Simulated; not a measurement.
One change: `C=CCC=C` becomes `C=C[CH2][AlH][CH3]`.

PBE0-D4/def2-TZVP geometries, multiplicity 1. Each molecule was computed in one conformer, which needn't be the lowest.

```csv
property,`C=CCC=C`
size of the dipole moment (ωB97M-V/def2-TZVPP) / D,0.12
LUMO energy (PBE/def2-TZVPP) / eV,-1.17
HOMO energy (B3LYP/def2-TZVPP) / eV,-7.16
LUMO energy (B3LYP/def2-TZVPP) / eV,-0.39
HOMO–LUMO gap (PBE/def2-TZVPP) / eV,5.11
HOMO energy (PBE0/def2-TZVPP) / eV,-7.38
```

**Question.** What does the change do to each property? (Estimate.)

**Answer.** The program gave:
```csv
property,`C=C[CH2][AlH][CH3]`,shift
size of the dipole moment (ωB97M-V/def2-TZVPP) / D,1.34,1.22
LUMO energy (PBE/def2-TZVPP) / eV,-1.50,-0.33
HOMO energy (B3LYP/def2-TZVPP) / eV,-6.50,0.66
LUMO energy (B3LYP/def2-TZVPP) / eV,-0.79,-0.40
HOMO–LUMO gap (PBE/def2-TZVPP) / eV,4.20,-0.91
HOMO energy (PBE0/def2-TZVPP) / eV,-6.70,0.68
```

With PBE0 the HOMO rises by 0.68 eV and the LUMO falls by 0.42 eV, so the gap narrows by about 1.10 eV. PBE moves the HOMO by 0.58 eV and ωB97M-V by 0.83 eV. The zero-point energy changes by -3.2 kJ/mol with +3 modes. Dipoles are sizes alone; their direction can turn.

Positive LUMOs are unbound, so they and the gaps depend on the basis.

B3LYP here is the variant with VWN-RPA as its local correlation; programs differ in this.

Wall times of runs on species here (13 to 14 atoms): PBE0-D4/def2-TZVPP single point (2 runs), 2.4 s each; B97M-V/def2-TZVPP single point (2 runs), 6 to 7 s each; PBE0-D4/def2-TZVP relaxation (2 runs), 17 s to 2.2 min each; PBE0-D4/def2-TZVP vibrational analysis (2 runs), 2.6 min each. They ran on 4 threads of AMD EPYC 7R43 or Intel Xeon Platinum 8488C. The hosts were shared, so the times are rough. The program was a development build.
